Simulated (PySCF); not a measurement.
# How methods differ on the ionisation energy of Fr⁷⁴⁺

Fr⁷⁴⁺ [Ne] 3s2 3p1 (2P) → Fr⁷⁵⁺ [Ne] 3s2 (1S), as a difference of total energies. Calculation: PySCF 2.14, in an uncontracted even-tempered set (17 s from 24 bohr⁻², ratio 2.5; 12 p from 31 bohr⁻², ratio 2.5; 4 d from 120 bohr⁻², ratio 2.7; 4 f from 180 bohr⁻², ratio 2.7); the spin-free X2C one-electron Hamiltonian (Gaussian nucleus). Correlated levels: outer shells: 1s2 frozen; virtual orbitals above 40 to 60 times the deepest correlated orbital energy dropped. The calculations carry no spin-orbit coupling.

| method | ionisation energy (eV) |
| --- | --- |
| UHF | 9513.2 |
| MP2 (outer shells) | 9513.9 |
| SCS-MP2 (outer shells) | 9513.8 |
| CCSD (outer shells) | 9514.0 |
| CCSD(T) (outer shells) | 9514.0 |

A first-order spin-orbit estimate (lowest level to lowest level, LS coupling) adds 476.8 eV.

Breit and QED terms and the two-electron picture change are absent.

First order in ζ underestimates the shift of j = l − 1/2 levels at high Z.

For comparison: 10070 ± 90 eV (theoretical estimate listed by NIST; NIST Atomic Spectra Database, ionization energies).
